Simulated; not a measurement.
## Correcting a cheap level on B-containing molecules

The atomisation energy (no zero-point term) in kJ/mol of 8 B-containing molecules: x at wB97M-V/def2-TZVPP, y at CCSD(T)/CBS estimate. Shapes, held fixed at every level: PBE0-D4/def2-TZVP. Flexible molecules stand in one conformer, not always the lowest. Programs: an electronic-structure code.

```
                                         molecule  x (kJ/mol)  y (kJ/mol)
         B2H6O2 (SMILES [BH2-]1[OH+][BH2-][OH+]1)        3701        3677
                         C4H4BN (SMILES b1ccccn1)        4700        4644
                                    BH(CH3)2(OH2)        4766        4749
                 C2H10BN (SMILES [BH3-][NH+](C)C)        5010        4984
       C2H8B2F2 (SMILES C[BH-]1[F+][BH-](C)[F+]1)        5476           ?
                 C3H11BO (SMILES C[OH+][BH-](C)C)        5960        5937
                                     P(BH3)(CH3)3        6148        6104
C6H18B2O2 (SMILES CC[BH-]1[O+](C)[BH-](CC)[O+]1C)       11114       11061
```

**Question.** Fit y = c + s·x to the known rows and predict y for C2H8B2F2.

**Answer.** 
1. Means of the 7 rows: x = 5914.14, y = 5879.4.
2. Σ(Δx)² = 35603157, Σ(Δx·Δy) = 35480354, so the slope is 35480354/35603157 = 0.99655.
3. Intercept: 5879.4 − (0.99655) × 5914.14 = -14.3. The largest residual of the fit is 25.
4. C2H8B2F2: -14.3 + 0.99655 × 5476 = 5443 kJ/mol.

CCSD(T)/CBS estimate gives 5437 kJ/mol, so the prediction is off by +6 kJ/mol, within the largest residual. Uncorrected, wB97M-V/def2-TZVPP misses C2H8B2F2 by +39 kJ/mol, and the other rows by 35 on average. The line removes about 85 % of this miss. C6H18B2O2 lies far out in x and weighs most in the slope. Left out in turn, the other rows are missed by 12 kJ/mol on average, so much of the error is systematic among these molecules. The CBS estimate extrapolates MP2 from def2-TZVPP and def2-QZVPP and adds CCSD(T) − MP2 in the triple-zeta set, cores frozen.

Cost: 24 timed runs behind this (inputs of 10 to 28 atoms) took 3.9 s to 10 min of wall time each (median 18 s), on 2 to 4 threads of various AMD EPYC and Arm Neoverse processors (where recorded), plus one NVIDIA H100 GPU for 11 of the runs. Of these: wB97M-V/def2-TZVPP single point (8 runs), 3.9 to 16 s each on 2 to 4 threads, plus one NVIDIA H100 GPU for 3 of the runs; CCSD(T)/def2-TZVPP single point (8 runs), 8.5 s to 10 min each on 2 to 4 threads, plus one NVIDIA H100 GPU for 4 of the runs. Each time covers all that its run computed. Some hosts and some GPUs were shared, and the program was a development build.
